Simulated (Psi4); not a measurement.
Input for Psi4 (H2S with one S–H bond stretched to 1.6 times its length, not the equilibrium geometry):
```
memory 2 GB

molecule mol {
0 1
S    -0.000355   -0.002092    0.102048
H    -0.059078    1.558296   -1.336298
H     0.042741   -0.939686   -0.835845
}

set {
  basis def2-svp
  reference rhf
}

energy('scf')
print_variables()
```

Q: What is the computed number of basis functions (HF/def2-SVP (Psi4))?

A: 28

Q: What is the computed dipole moment (HF/def2-SVP)?

A: 1.15 D

Q: What is the computed total energy (HF/def2-SVP)?

A: -398.4520 Eh

Q: Give the nuclear repulsion energy at the level HF/def2-SVP.

A: 10.5768 Eh
